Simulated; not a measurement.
**Worked example: GaH2(NH2) + Sc(CH3)2(OH) → GaH2(OH) + Sc(CH3)2(NH2)**

Species: GaH2(NH2), singlet; Sc(CH3)2(OH), singlet; GaH2(OH), singlet; Sc(CH3)2(NH2), singlet. The partners trade NH2 for OH: Ga–NH2 and Sc–OH bonds give way to Ga–OH and Sc–NH2.

Shapes, held fixed at every level: PBE0-D4/def2-TZVP. Flexible molecules stand in one conformer, not always the lowest. Programs: an electronic-structure code. Electronic energies: no zero-point or thermal term.

At CCSD(T)/def2-TZVPP; 1 Eh = 2625.50 kJ/mol:

| species | energy (Eh) |
| --- | --- |
| GaH2(NH2) | -1980.546097 |
| Sc(CH3)2(OH) | -915.546628 |
| GaH2(OH) | -2000.413314 |
| Sc(CH3)2(NH2) | -895.656723 |

Problem. Work out ΔE of the reaction at this level.

Solution. 
1. Products less reactants: (-2000.413314) + (-895.656723) − [(-1980.546097) + (-915.546628)] = 0.022688 Eh = +59.6 kJ/mol.

Other levels give +51.8 (PBE-D4/def2-TZVPP) to +72.9 kJ/mol (CCSD(T)/def2-SVP). No measured value is set beside it here. Relativity is left out for Ga. Outer-core shells of Ga, Sc are correlated in most correlated rows, in sets that cover them unevenly.

Cost: 30 timed runs behind this (inputs of 5 to 12 atoms) needed 0.25 s to 4.2 min of wall time each (median 3.3 s), on 2 to 4 threads of various AMD EPYC and Arm Neoverse processors (where recorded). Some hosts were shared with other jobs. The program was a development build.
